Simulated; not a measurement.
CH$_{5}$AlO$_{2}$, charge +1, doublet, at a GFN2-xTB geometry (such geometries of metal compounds can be far from the true shape) (a state made from the parent by changing its charge; the spin is typed, not shown lowest); MP2/3-21G.

Starting point, a job that works:

The input:
Input:
```yaml
crystal:
  periodic: [false, false, false]
  atoms:
    - {symbol: Al, position_ang: [0.17618964, 0.16585162, 0.01209088]}
    - {symbol: C, position_ang: [-1.36611586, -1.29259627, -0.09020564]}
    - {symbol: H, position_ang: [-0.95340228, -2.12659349, -0.65619572]}
    - {symbol: H, position_ang: [-2.07484102, -0.65632500, -0.62522785]}
    - {symbol: H, position_ang: [-1.63231993, -1.55004014, 0.93367067]}
    - {symbol: O, position_ang: [-0.33986226, 1.48049779, -0.80667600]}
    - {symbol: H, position_ang: [-0.11474906, 2.36435500, -1.09400626]}
    - {symbol: O, position_ang: [1.41811254, -0.42120532, 0.86289216]}
    - {symbol: H, position_ang: [2.05553972, -0.90622941, 1.37608231]}
basis:
  gaussian:
    orbitals: 3-21G.json
total_charge: 1
magnetization: {spin_polarized: true, initial_magnetization: 1}
correlation: {method: mp2}
```
The basis file holds 3-21G in the JSON format of the Basis Set Exchange.

It converges to -430.19582 Eh.

Edit:
```diff
 total_charge: 1
-magnetization: {spin_polarized: true, initial_magnetization: 1}
+magnetization: {spin_polarized: true, initial_magnetization: 2}
 correlation: {method: mp2}
```

What happens when this is run?

initial_magnetization was given the multiplicity, not the unpaired electrons. The program stops before any SCF cycle: `Error: a molecule whose nuclei and cores have a total charge of 40 cannot have a net charge of 1 together with 2 unpaired electrons`.

Edit:
```diff
 total_charge: 1
-magnetization: {spin_polarized: true, initial_magnetization: 1}
 correlation: {method: mp2}
```

Predict the outcome of the edited job.

The magnetization block was left out for an open shell. The run ends without an error, but with the result of another method (restricted open-shell): -430.19525 Eh against -430.19582 Eh for the correct input (0.353 kcal/mol). Signs: <S^2> 0.75 in place of 0.76.

Edit:
```diff
 magnetization: {spin_polarized: true, initial_magnetization: 1}
-correlation: {method: mp2}
+correlation: {method: mp2, frozen_orbitals: {"Al": 0}}
```

Predict the outcome of the edited job.

frozen_orbitals names only one element. The program stops before any SCF cycle: `Error: "frozen_orbitals" has no count for C`.

Edit:
```diff
   gaussian:
-    orbitals: 3-21G.json
+  orbitals: 3-21G.json
 total_charge: 1
```

Predict the outcome of the edited job.

The block under gaussian lost its indent. The program stops before any SCF cycle: `Error: YAML parse error: error: line 14 column 11: 'gaussian:' is empty; name the basis at 'orbitals', or remove the key`.
